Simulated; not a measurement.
A set of 12 reactions (group exchange), with CCSD(T)/CBS values in kJ/mol:

```csv
reaction,ΔE
`C=C(O)[SiH2]C=O` + `C=C[SiH2][AlH2]` → `O=C[SiH2][SiH2][AlH2]` + `C=CC(=C)O`,-24.4
`N[SiH2]B[CH2][AlH2]` + CH₄ → `CB[SiH2]N` + `[CH3][AlH2]`,80.5
`[SH][GaH][Cl]` + GeH₄ → `[Cl][GaH][GeH3]` + H₂S,55.4
`CN[BH][AlH2]` + `FC(F)F` → `F[CH](F)[AlH2]` + `CNBF`,-155.9
`O=C(O)[TeH]` + `B1CS1` → `[TeH]B1CS1` + `O=CO`,-85.2
`CBC` + `N#[C][InH2]` → `C[BH][InH2]` + `CC#N`,79.4
`C[NH][Al]([Cl])[Cl]` + CH₄ → `C[NH][Al]([CH3])[Cl]` + HCl,162.4
`BN[SiH2]F` + `N[SiH3]` → `B[SiH2]N` + `N[SiH2]F`,156.5
`C[SiH2][Te][SiH3]` + `OBO` → `OB(O)[Te][SiH3]` + `C[SiH3]`,32.8
`[CH3][AlH][SiH2][SnH3]` + `C=C(C)F` → `C=[C](C)[AlH][CH3]` + `F[SiH2][SnH3]`,-163.0
`[AlH2][Cl]` + `CC(N)N[SiH3]` → `[SiH3][NH][AlH][Cl]` + `CCN`,-156.1
`OC1=NC[SiH]1[AlH2]` + `C=C(C)Cl` → `C/C(Cl)=[CH]\[AlH2]` + `OC1=NC[SiH2]1`,-11.2
```

Isolated molecules relaxed with PBE0-D4/def2-TZVP; ΔE leaves out vibrations. CCSD(T)/CBS adds triple-zeta CCSD(T) − MP2 to the extrapolated MP2 energy (def2 sets, frozen cores). This one scheme is used for every species. DFT in def2-TZVPP. B3LYP here is the variant with VWN-RPA as its local correlation; programs differ in this. def2 core potentials past Kr. For Ga, Ge, In, Sn, Te outer-core shells are correlated without core-valence functions, which leaves a few kJ/mol of doubt a bond. Scalar relativity is left out up to krypton. One conformer a species, not always the lowest. Close contacts that the SMILES don't draw, and that count in the energies: H···Al 1.86 Å in `N[SiH2]B[CH2][AlH2]`; Al···F 1.96 Å in `F[CH](F)[AlH2]`.

Q: Give the mean, mean absolute and largest difference (level minus CCSD(T)/CBS, kJ/mol) for: PBE-D4, PBE0-D4, B3LYP-D4, ωB97X-V, ωB97M-V, B2PLYP, PBE, r2SCAN, PBE0, CCSD(T)/def2-TZVPP, HF/def2-QZVPP, HF/CBS(def2), MP2/CBS(def2), CCSD/CBS(def2). (An estimate is asked.)

A: Computed: 
```csv
level,mean,mean absolute,largest
PBE-D4,2.4,12.2,32.5
PBE0-D4,2.6,8.9,25.8
B3LYP-D4,-0.3,3.8,8.8
ωB97X-V,1.6,3.9,11.6
ωB97M-V,0.9,3.1,-7.2
B2PLYP,-0.9,3.1,-11.1
PBE,1.7,11.9,33.9
r2SCAN,1.0,6.0,16.9
PBE0,1.9,8.6,26.9
CCSD(T)/def2-TZVPP,0.9,2.5,8.9
HF/def2-QZVPP,-0.9,10.8,-54.9
HF/CBS(def2),-1.0,10.8,-54.9
MP2/CBS(def2),-1.2,5.9,-15.6
CCSD/CBS(def2),-0.9,2.0,-10.5
```

The largest T1 diagnostic in the set is 0.016, for `B1CS1` (customary mark 0.02).

CCSD(T)/CBS is a level of theory with its own doubt, and the functionals carry their triple-zeta basis error, so these figures describe this set and don't rank the functionals.

Wall times of runs on species here (2 to 15 atoms): PBE-D4/def2-TZVPP single point (47 runs), 0.2 to 4.1 s each on 2 to 4 threads; B3LYP-D4/def2-TZVPP single point (47 runs), 0.25 to 8.5 s each on 2 to 4 threads; wB97X-V/def2-TZVPP single point (47 runs), 0.45 to 15 s each on 2 to 4 threads; MP2/def2-QZVPP single point (32 runs), 6 to 43 s each on 2 to 4 threads, plus one NVIDIA H100 GPU for one of the runs; CCSD(T)/def2-QZVPP single point (14 runs), 0.95 s to 8.2 min each on 2 to 4 threads, plus one NVIDIA H100 GPU for 3 of the runs; PBE0-D4/def2-TZVP vibrational analysis (37 runs), 1.5 s to 3.4 min each on 2 to 4 threads. They ran on various AMD EPYC, Arm Neoverse and Intel Xeon processors (where recorded). Some hosts and some GPUs were shared, and the program was a development build.
